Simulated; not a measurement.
The first iterations of a band of CH5AlF2 (9 atoms, charge 0, multiplicity 1).

Method: RKS r2SCAN/def2-SVP.

- movable images: 2
- climbing image: yes
- spring: 5.0 eV/Å²
- optimiser: quadratic models (default)
- start path: through a guess of the saddle point
- force threshold: 0.05 eV/Å
- iteration limit: 60
- end points: relaxed

Initial state:

```xyz
9
Properties=species:S:1:pos:R:3
Al 0.055 -0.070 0.276
C 0.035 0.188 2.220
H -0.892 -0.156 2.716
H 0.892 -0.279 2.737
H 0.099 1.266 2.455
H 1.367 -0.010 -0.608
F -1.398 0.206 -0.519
F -0.207 -2.107 0.493
H -0.494 -2.199 1.381
```

Final state:

```xyz
9
Properties=species:S:1:pos:R:3
Al -0.025 -0.513 -0.168
C -0.052 -0.194 2.432
H -1.004 -0.026 2.951
H 0.782 -0.262 3.141
H 0.133 0.676 1.782
H 1.370 0.120 -0.488
F -1.424 0.378 -0.306
F -0.203 -2.172 -0.108
H -0.121 -1.167 1.913
```

| iteration | highest image above the first end (eV) | largest band force component (eV/Å) |
| --- | --- | --- |
| 1 | 0.987 | 6.458 |
| 2 | 0.176 | 3.003 |

**Question.** Does the band converge within its limit, and where does its top end?

**Answer.** The forces met the threshold. It ended after 7 iterations with the highest image 0.077 eV above the first end. Neighbouring images differ by up to 1.2 eV, so the band resolves the path poorly. The order of the stationary point at the top wasn't checked. Another band between the same ends, with other settings, climbed to 0.042 eV only, so this may not be the lowest route. So few images can step over the top or miss a turn of the path. The orbitals stay closed-shell, which can raise the energy where a bond breaks towards radicals; this wasn't checked here.

Run time: 18 s on 2 threads of Intel(R) Xeon(R) 6975P-C (Granite Rapids), with other jobs on the host, peak memory 0.15 GiB.
